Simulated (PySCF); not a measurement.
Field gradients from PBE0/pcSseg-1 densities (PySCF, non-relativistic) at GFN2-xTB geometries, isolated species, one conformer each; χzz is the principal value of largest magnitude, with Q(14N) = 0.02044 b. GFN2-xTB bond lengths can be off by several hundredths of an ångström, more for odd bonds, and the gradients follow them. The basis is small and wasn't made for field gradients, so the couplings can be 20 % off.

(1) These 14N couplings (χzz in MHz, η) are listed in rising order: (-6.531, 0.08); (-5.780, 0.08); (-4.950, 0.41); (-4.750, 0.42); (-4.528, 0.58); (4.307, 0.53). Assign them to: the tertiary amine nitrogen of `CCN1CC=CC1`; the secondary amine nitrogen of `C1CC([C@@H]2CN2)C1`; the secondary amine nitrogen of `CNC1CC=CC1`; the imine nitrogen of `[H]/N=C\c1ccccc1S`; N5 (ring nitrogen) in `[N:1]#[C:2][c:3]1[cH:4][n:5][n-:6][c:7]1[F:8]`; the nitrogen bonded to C of `CC(F)(F)O[CH-]C#N`.

## Answers

(1) -6.531 MHz, η 0.08: the tertiary amine nitrogen of `CCN1CC=CC1`; -5.780 MHz, η 0.08: the secondary amine nitrogen of `CNC1CC=CC1`; -4.950 MHz, η 0.41: the imine nitrogen of `[H]/N=C\c1ccccc1S`; -4.750 MHz, η 0.42: N5 (ring nitrogen) in `[N:1]#[C:2][c:3]1[cH:4][n:5][n-:6][c:7]1[F:8]`; -4.528 MHz, η 0.58: the secondary amine nitrogen of `C1CC([C@@H]2CN2)C1`; 4.307 MHz, η 0.53: the nitrogen bonded to C of `CC(F)(F)O[CH-]C#N`.

All sites together:

| nucleus | site | Vzz (au) | η | χzz (MHz) |
| --- | --- | --- | --- | --- |
| 14N | the tertiary amine nitrogen of CCN1CC=CC1 | -1.360 | 0.08 | -6.531 |
| 14N | the secondary amine nitrogen of C1CC([C@@H]2CN2)C1 | -0.943 | 0.58 | -4.528 |
| 14N | the secondary amine nitrogen of CNC1CC=CC1 | -1.203 | 0.08 | -5.780 |
| 14N | the imine nitrogen of [H]/N=C\c1ccccc1S | -1.031 | 0.41 | -4.950 |
| 14N | N5 (ring nitrogen) in [N:1]#[C:2][c:3]1[cH:4][n:5][n-:6][c:7]1[F:8] | -0.989 | 0.42 | -4.750 |
| 14N | the nitrogen bonded to C of CC(F)(F)O[CH-]C#N | 0.897 | 0.53 | 4.307 |

Time and hardware: 6 timed runs behind this (PBE0/pcSseg-1 NMR shielding; inputs of 9 to 18 atoms) took 13 to 60 s of wall time each (median 19 s), on one thread of various AMD EPYC and Intel Xeon processors (where recorded). Some hosts were shared with other jobs, which can slow a run.
